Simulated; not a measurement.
CH₆BNOSSi, SMILES `O[SiH]1CB(S)N1`. Total charge 0; spin multiplicity 1.

```csv
atom,x (Å),y (Å),z (Å)
O1,0.410,-1.469,-1.978
Si2,-0.021,-1.100,-0.438
C3,-0.990,0.462,-0.151
B4,0.314,0.845,0.691
S5,0.678,2.269,1.748
N6,1.189,-0.248,0.468
H7,0.331,-2.384,-2.250
H8,-0.488,-2.358,0.211
H9,-1.135,1.073,-1.045
H10,-1.928,0.409,0.401
H11,-0.477,2.913,1.527
H12,2.118,-0.413,0.815
```

(1) What are the harmonic wavenumbers in cm⁻¹ at PBE0-D4/def2-TZVP (finite differences of forces, unscaled)? (Best estimate.)

(2) Is this a minimum?

(3) Give the ideal-gas thermochemistry at 298.15 K and 1 bar (rigid rotor, harmonic oscillator; point group C1, symmetry number 1).

(4) Rotational constants (cm⁻¹)?

Answers

(1) Computed: 65, 109, 212, 265, 309, 326, 377, 401, 602, 635, 699, 749, 778, 812, 815, 847, 883, 929, 954, 1001, 1048, 1178, 1317, 1399, 2194, 2728, 3095, 3151, 3671, 3935.

(2) Yes, all 30 modes are real.

(3) Zero-point energy 212.3 kJ/mol; H(298) − E = 235.4 kJ/mol; entropy 363.8 J/(mol·K), of which translation 168.5, rotation 117.0, vibration 78.4; G(298) − E = 126.9 kJ/mol. Modes under 100 cm⁻¹ are hindered rotations or soft bends, so the harmonic entropy is rough.

(4) 0.2461, 0.03849, 0.03582.

Wall-clock times of runs on this molecule (12 atoms): PBE0-D4/def2-TZVP relaxation, 18 s; PBE0-D4/def2-TZVP vibrational analysis, 90 s. They ran on 4 threads of AMD EPYC 9R45. The hosts were shared with other jobs. The program was a development build.
